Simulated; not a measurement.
Gas-phase electronic energies from the program, PBE0-D4/def2-TZVP geometries. CCSD(T)/CBS is the MP2 limit (def2-TZVPP, def2-QZVPP) plus CCSD(T) − MP2 in def2-TZVPP, frozen cores. DFT in def2-TZVPP. Elements past krypton have def2 core potentials. For Sb outer-core shells are correlated without core-valence functions, which leaves a few kJ/mol of doubt a bond. Each species was taken in one conformer, which may not be the lowest.

Consider the redistribution: `[SiH3][SbH2]` + `C=N[Si](N)(N)F` → `C=N[SiH2][SbH2]` + `N[SiH](N)F`.

| level | ΔE (kJ/mol) | difference from CCSD(T)/CBS |
| --- | --- | --- |
| PBE-D4 | 13.1 | -1.8 |
| ωB97X-V | 19.1 | 4.2 |
| r2SCAN | 16.9 | 2.0 |
| MP2/def2-TZVPP | 13.1 | -1.8 |
| SCS-MP2/def2-TZVPP | 14.0 | -0.9 |
| CCSD/def2-TZVPP | 18.9 | 4.0 |
| CCSD(T)/def2-TZVPP | 17.1 | 2.2 |
| HF/def2-QZVPP | 23.7 | 8.8 |
| SCS-MP2/def2-QZVPP | 12.8 | -2.1 |
| HF/CBS(def2) | 23.6 | 8.7 |
| CCSD(T)/CBS | 14.9 | 0 |

Largest T1 diagnostic among the species: 0.014.

From PBE to PBE0 (25 % exact exchange), in def2-TZVPP and without D4, ΔE moves by +4.1 kJ/mol. In def2-TZVPP, CCSD(T) changes the Hartree–Fock value by −7.0 kJ/mol (the triples alone add −1.8 kJ/mol) and MP2 changes it by −11.0 kJ/mol.

CCSD(T)/CBS has its own doubt, a few kJ/mol and more with outer-core shells, so smaller differences from it don't rank the levels.

Wall-clock times of runs on species here (7 to 12 atoms): PBE-D4/def2-TZVPP single point (4 runs), 2 to 2.7 s each; CCSD(T)/def2-TZVPP single point (4 runs), 30 s to 2.9 min each. They ran on 2 to 4 threads of Arm Neoverse V2 or Intel Xeon at 2.6 GHz (where recorded). Some hosts were shared, and the program was a development build.
